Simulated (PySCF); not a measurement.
**Telling isomers of C$_{8}$H$_{13}$N apart by NMR**

[PySCF 2.14.0 with density-fitted response routines: PBE0/pcSseg-1 with gauge-including orbitals; structure optimised with GFN2-xTB; no relativistic terms; in vacuum; fast rotation and ring inversion assumed for equivalent nuclei; a single conformation]

References, each an isolated molecule treated in the same way: 1H and 13C vs TMS. Where no couplings were computed, multiplicities follow the n + 1 count of equivalent neighbours, and m marks all less simple cases (inequivalent or close neighbours, rings, F or P nearby). Shifts are as computed. Against solution values, carbons near 30 ppm lie about +3 ppm off and those near 130 ppm about +5 ppm. Of 1211 compounds with measured shifts, 218 miss one by over three times the rms of a fit or turn the order of signals round; such compounds aren't used in these exercises.

(1) Tabulate the signals of `C=N[C@@H]1CC[C@@H]2C[C@@H]2C1`, `C=C(CC#N)C(C)(C)C` and their relative energies.

(2) What is the quickest way to tell C=N[C@@H]1CC[C@@H]2C[C@@H]2C1 from C=C(CC#N)C(C)(C)C?

## Answers

(1) 
```tsv
SMILES	carbon types	δC	δH	E rel. (kcal/mol)
C=N[C@@H]1CC[C@@H]2C[C@@H]2C1	3×CH 5×CH2	151.8, 74.4, 37.1, 32.3, 26.0, 13.7, 12.6, 10.5	7.76 (d, 1H), 7.09 (d, 1H), 2.65 (m, 1H), 2.09 (m, 1H), 1.95 (m, 1H), 1.92 (m, 1H), 1.89 (m, 1H), 1.45 (m, 1H), 1.16 (m, 1H), 0.93 (m, 1H), 0.90 (m, 1H), 0.66 (m, 1H), 0.01 (m, 1H)	5.4
C=C(CC#N)C(C)(C)C	3×C 2×CH2 3×CH3	159.3, 123.9, 120.8, 39.0, 30.8, 22.6	5.42 (m, 1H), 5.38 (m, 1H), 2.98 (s, 2H), 1.22 (s, 9H)	0.0
```

Energies are electronic energies at PBE0/pcSseg-1 on these geometries, without zero-point or thermal terms, each for the one conformer computed, which needn't be the lowest.

(2) Count the carbon signals: 8 against 6. The first has an sp3 CH bonded to N at 74.4 ppm, the second a fully substituted alkene carbon (C) at 159.3 ppm. Their most deshielded carbons lie at 151.8 and 159.3 ppm. In the proton spectra the most deshielded non-exchanging signals are 7.76 (d, 1H) and 5.42 (m, 1H).

Run times: of two timed runs behind this (PBE0/pcSseg-1 NMR shielding; inputs of 22 atoms), the shorter took 42 s of wall time and the longer 43 s, on one thread of Arm Neoverse V1 (where recorded). Some hosts were shared with other jobs, which can slow a run.
